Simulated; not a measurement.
Results of a calculation; reference values are marked as such.
Ionisation ladder of zinc, from Zn XIII to Zn XV. Each ion is in the ground configuration listed by NIST, and IE = E(next ion) - E(this ion). Code: a radial shooting solver on a logarithmic mesh with Libxc functionals. Model: scalar-relativistic Kohn-Sham, BLYP, spin-polarised, spherical densities, finite nucleus; open shells are filled with parallel spins first; Fermi nuclear charge, rms radius 3.9283 fm.

| species | configuration | IE, Delta-SCF (eV) | -e(HOMO) (eV) | HOMO | <r> HOMO (bohr) | IE, NIST (eV) | kind | error (eV) |
|---|---|---|---|---|---|---|---|---|
| Zn XIII | [Ar] | 418.91 | 401.33 | 3p | 0.605 | 418 | semi-emp. | +1.3 |
| Zn XIV | [Ne] 3s2 3p5 | 454.46 | 436.72 | 3p down | 0.596 | 453.4 | semi-emp. | +1.1 |
| Zn XV | [Ne] 3s2 3p4 | 490.15 | 472.38 | 3p down | 0.587 | 491 | semi-emp. | -0.4 |

Reference values: NIST Atomic Spectra Database (exp. = measured, semi-emp. = semi-empirical, theory = theoretical value adopted there). Errors are taken from the NIST values before rounding. The ionisation energy per charge of the ion left behind rises most, in proportion, at Zn XIV ([Ne] 3s2 3p5), from 32.224 to 32.461 eV. Against the entries that are not theoretical the mean signed error is +0.2 % and the largest +0.3 %. Open shells are spherical and high-spin; term and fine-structure splittings are not resolved.

Time and hardware: 4 timed runs behind this took 0.12 to 3.6 s of wall time each, on one thread (processor not recorded).
